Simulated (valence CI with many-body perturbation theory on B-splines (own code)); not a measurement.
Hyperfine factors and g values of Rf²³⁺

Computed by relativistic CI+MBPT: three valence electrons over a frozen Dirac-Fock core [Xe] 4f14 5d10, radial functions for each j: 7 s, 7 p, 7 d, 7 f, 4 g, 2 h, with the one-electron correlation potential Σ1, the two-electron term Σ2, the three-electron term Σ3, Breit, model QED; selected CI, second order for the rest, scaled by the run's own slope (own B-spline code, finite nucleus).

No measured spectrum was set against this ion. As an estimate, terms of the open shell hold to a few per cent of their energy, and close levels can change places; configurations with another count of f electrons can be misplaced by thousands of cm⁻¹. Excitations out of the core, of the other parity, are not computed and may begin above about 131 eV (a cautious bound); beyond it only levels of the ground parity were kept, without lifetimes. The start configuration was taken from a lighter ion of the sequence.

A/g_I is the dipole constant over the nuclear g factor μ/I (μ in nuclear magnetons, uniformly magnetised nucleus), B/Q the quadrupole constant per barn. Both hold the static response of the core; the bare values leave it out. Large factors of s and p1/2 electrons are usually good to 5 to 10 %; those of open d and f shells near neutrality can be off by tens of per cent, and small factors of p3/2, d and f electrons come from cancelling terms and can be off by a factor of two or in sign, in half-filled shells by more. B is blank for J = 1/2, where it vanishes, and for nearly pure S terms. Energies count from the lowest level.

Levels are named by their leading jj configuration (3d3/2^4 stands for four electrons in 3d with j = 3/2), which in mixed levels can hold well under half, so a name can repeat and another be missing. Letters in brackets count levels of one name in rising energy.

| Level | E (eV) | g | A/g_I (MHz) | A/g_I bare | B/Q (MHz/b) | B/Q bare |
| --- | --- | --- | --- | --- | --- | --- |
| (5f5/2 6s^2) J=5/2 | 0.000 | 0.855 | 2810 | 3130 | 5330 | 4150 |
| (5f7/2 6s^2) J=7/2 | 4.785 | 1.141 | 1880 | 2350 | 6260 | 4490 |
| (5f5/2^2 6s) J=7/2 | 7.079 | 0.697 | -107000 | -101000 | 4200 | 3220 |
| (5f5/2^2 6s) J=9/2 | 8.050 | 0.984 | 101000 | 95600 | 4240 | 3240 |
| (5f5/2^2 6s) J=3/2 | 8.683 | 0.487 | -195000 | -186000 | -1610 | -1200 |
| (5f5/2^2 6s) J=5/2 | 9.434 | 1.050 | 178000 | 168000 | -2320 | -1740 |
| (5f5/2 5f7/2 6s) J=11/2 [a] | 11.833 | 1.126 | 82800 | 79100 | 5410 | 3860 |
| (5f5/2 5f7/2 6s) J=9/2 [a] | 12.271 | 1.074 | 6950 | 7340 | 2990 | 2040 |
| (5f5/2 5f7/2 6s) J=7/2 [a] | 12.432 | 1.181 | 69800 | 66900 | -638 | -642 |
| (5f5/2 5f7/2 6s) J=9/2 [b] | 13.357 | 1.053 | 31200 | 30100 | 2860 | 2090 |
| (5f5/2^2 6s) J=1/2 | 13.364 | 2.393 | 902000 | 857000 |  |  |
| (5f5/2 5f7/2 6s) J=5/2 [a] | 13.558 | 1.021 | -75700 | -71000 | -1090 | -937 |
| (5f5/2 5f7/2 6s) J=7/2 [b] | 13.836 | 0.980 | -41000 | -38300 | 113 | 59.8 |
| (5f5/2 5f7/2 6s) J=13/2 | 14.389 | 1.186 | 78400 | 75200 | 8060 | 5680 |
| (5f5/2 5f7/2 6s) J=3/2 [a] | 15.369 | 1.377 | 21200 | 21300 | 2110 | 1440 |
| (5f5/2 5f7/2 6s) J=5/2 [b] | 15.391 | 1.271 | 162000 | 154000 | -2810 | -2150 |
| (5f5/2 5f7/2 6s) J=11/2 [b] | 15.713 | 0.993 | -67800 | -63400 | 9410 | 6810 |
| (5f5/2 5f7/2 6s) J=3/2 [b] | 16.519 | 1.239 | 101000 | 96400 | -1770 | -1290 |
| (5f5/2^3) J=9/2 | 17.203 | 0.794 | 4230 | 3610 | 783 | 642 |
| (5f7/2^2 6s) J=9/2 | 17.619 | 1.204 | 112000 | 107000 | -151 | -61.8 |
| (5f5/2 5f7/2 6s) J=1/2 | 17.746 | 0.995 | -232000 | -220000 |  |  |
| (5f7/2^2 6s) J=13/2 | 18.085 | 1.118 | 78800 | 75000 | 10200 | 7470 |
| (5f7/2^2 6s) J=7/2 | 18.885 | 1.071 | -103000 | -96700 | -949 | -720 |
| (5f7/2^2 6s) J=11/2 | 18.980 | 1.022 | -72300 | -67900 | 8270 | 5970 |
| (5f5/2^3) J=3/2 | 19.846 | 0.766 | 4210 | 3410 | -423 | -360 |
| (5f7/2^2 6s) J=5/2 | 20.210 | 1.337 | 200000 | 190000 | -3900 | -2730 |
| (5f5/2^2 5f7/2) J=11/2 [a] | 21.116 | 0.976 | 2500 | 2760 | 1690 | 1160 |
| (5f7/2^2 6s) J=3/2 | 21.410 | 1.156 | -188000 | -176000 | -3140 | -2270 |
| (5f5/2^3) J=5/2 | 21.563 | 0.778 | 4400 | 3600 | 790 | 605 |
| (5f5/2^2 5f7/2) J=9/2 [a] | 22.728 | 1.006 | 2270 | 2830 | -1620 | -1240 |
| (5f5/2^2 5f7/2) J=13/2 | 23.330 | 1.040 | 1920 | 2630 | 4190 | 2880 |
| (5f5/2^2 5f7/2) J=5/2 [a] | 23.561 | 0.967 | 2560 | 2650 | -3250 | -2420 |
| (5f5/2^2 5f7/2) J=3/2 [a] | 23.563 | 1.354 | -1080 | 1190 | -1360 | -1110 |
| (5f5/2^2 5f7/2) J=7/2 [a] | 23.805 | 1.008 | 2260 | 2780 | -3540 | -2620 |
| (5f5/2^2 5f7/2) J=15/2 | 24.779 | 1.069 | 1640 | 2580 | 7310 | 5020 |
| (5f5/2^2 5f7/2) J=7/2 [b] | 24.817 | 1.066 | 1640 | 2230 | 1970 | 1320 |
| (5f7/2^2 6s) J=1/2 | 25.802 | 1.944 | 996000 | 943000 |  |  |
| (5f5/2^2 5f7/2) J=1/2 | 25.821 | 0.279 | 9430 | 7620 |  |  |
| (5f5/2^2 5f7/2) J=3/2 [b] | 25.838 | 1.067 | 1720 | 2680 | 897 | 767 |
| (5f5/2^2 5f7/2) J=11/2 [b] | 25.879 | 1.065 | 1640 | 2400 | 2750 | 1740 |

The calculation behind this took 4.4 min of wall time on one thread of Intel Xeon at 2.3 GHz. The host was shared with other jobs, which can slow a run.
